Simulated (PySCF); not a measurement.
C$_{2}$H$_{4}$Cl (SMILES C[CH]Cl), doublet, at a GFN2-xTB geometry.

Input for PySCF:
```python
from pyscf import gto, scf, dft

mol = gto.M(
    atom='''
C     0.04677316    0.70471225   -0.20454313
C     1.51515190    0.66822849   -0.06284299
Cl   -0.86044375   -0.68577280    0.14716918
H    -0.45045613    1.44149208   -0.80844228
H     1.90236896    1.68339302    0.00115825
H     1.80467594    0.11434297    0.82910532
H     1.99940461    0.18126514   -0.91938050
''',
    basis='6-31g*',
    spin=1,
    verbose=4,
)

mf = dft.UKS(mol)
mf.xc = 'b3lyp'
mf = mf.density_fit(auxbasis='def2-universal-jkfit')
mf.kernel()
```

Q: Give the Mulliken (on the basis functions themselves) charges in atom order at the level PySCF with DF-B3LYP/6-31G*.

A: C1 -0.23, C2 -0.45, Cl3 -0.01, H4 0.18, H5 0.17, H6 0.17, H7 0.17

Q: What number of basis functions does DF-B3LYP/6-31G* give?

A: 54

Q: Estimate the nuclear repulsion energy that DF-B3LYP/6-31G* returns for this input.

A: 95.6931 Eh

Q: Give the dipole moment at the level DF-B3LYP/6-31G*.

A: 1.51 D

These values belong to the state on which the SCF converged, which isn't shown to be the lowest.
